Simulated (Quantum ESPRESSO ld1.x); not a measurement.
Results of a calculation; reference values are marked as such.
Question: The aim is neutral lawrencium in [Rn] 5f14 7s2 7p1. What will ld1.x (Quantum ESPRESSO 7.5) do with this input?

```
 &input
    zed=103.0,
    iswitch=1,
    rel=0,
    dft='PBE',
    config='[Rn] 5f14 7s2 7p1',
    verbosity='high',
    beta=1.5,
    prefix='ld1',
    max_out_wfc=37,
    file_charge='ld1.rho',
 /
```

Answer: Not converged. The potential oscillates and the cycle does not converge; the default beta = 0.2 does.

Output (excerpt):

```
     Program LD1 v.7.5 starts

     Message from routine scf:
     warning: at least one error in KS equations
     --------------------------- All-electron run ----------------------------

     atomic number is103.00
     dft =PBE   lsd =0 sic =0 latt =0  beta=1.50 tr2=1.0E-14
     Exchange-correlation= PBE
                           (   1   4   3   4   0   0   0)
     mesh =2031 r(mesh) = 100.01008 a.u. xmin = -7.00 dx = 0.00800
     1 Ry =  13.60569312 eV

     n l     nl                  e(Ry)          e(Ha)          e(eV)
     1 0     1S 1( 2.00)   -9335.216297918   -4667.608148959-127012.0881862
     2 0     2S 1( 2.00)   -1656.296188789    -828.148094394 -22535.0576654
     2 1     2P 1( 6.00)   -1608.639269280    -804.319634640 -21886.6522434
     3 0     3S 1( 2.00)    -432.730518858    -216.365259429  -5887.5986445
     3 1     3P 1( 6.00)    -408.814744961    -204.407372480  -5562.2079641
     4 0     4S 1( 2.00)    -115.387394987     -57.693697493  -1569.9254865
     4 1     4P 1( 6.00)    -103.894822838     -51.947411419  -1413.5610766
     3 2     3D 1(10.00)    -364.119487825    -182.059743912  -4954.0980114
     5 0     5S 1( 2.00)     -25.486199803     -12.743099902   -346.7574134
     5 1     5P 1( 6.00)     -20.714293549     -10.357146774   -281.8323213
     4 2     4D 1(10.00)     -82.344821610     -41.172410805  -1120.3583731
     6 0     6S 1( 2.00)      -3.538111580      -1.769055790    -48.1384604
     5 2     5D 1(10.00)     -12.187170543      -6.093585272   -165.8149024
     4 3     4F 1(14.00)     -52.124734629     -26.062367315   -709.1931435
     6 1     6P 1( 6.00)      -2.217550155      -1.108775077    -30.1713069
     5 3     5F 1(14.00)      -1.926071487      -0.963035744    -26.2055376
     7 0     7S 1( 2.00)      -0.369419654      -0.184709827     -5.0262104
     7 1     7P 1( 1.00)      -0.169210424      -0.084605212     -2.3022251

     final scf error:  8.7E-15 reached in  23 iterations

     Etot =  -67125.854458 Ry,  -33562.927229 Ha, -913293.776374 eV

     Ekin =   67113.776543 Ry,   33556.888272 Ha,  913129.447974 eV
     Encl = -159297.416390 Ry,  -79648.708195 Ha,-2167351.762691 eV
     Eh   =   26107.524737 Ry,   13053.762368 Ha,  355210.969768 eV
     Exc  =   -1049.739348 Ry,    -524.869674 Ha,  -14282.431425 eV
```

Run on one thread of a shared host, so times are rough (Intel(R) Xeon(R) Processor @ 2.60GHz): 0.34 s of CPU time, 0.8 s wall, 23 iterations on 2031 mesh points.
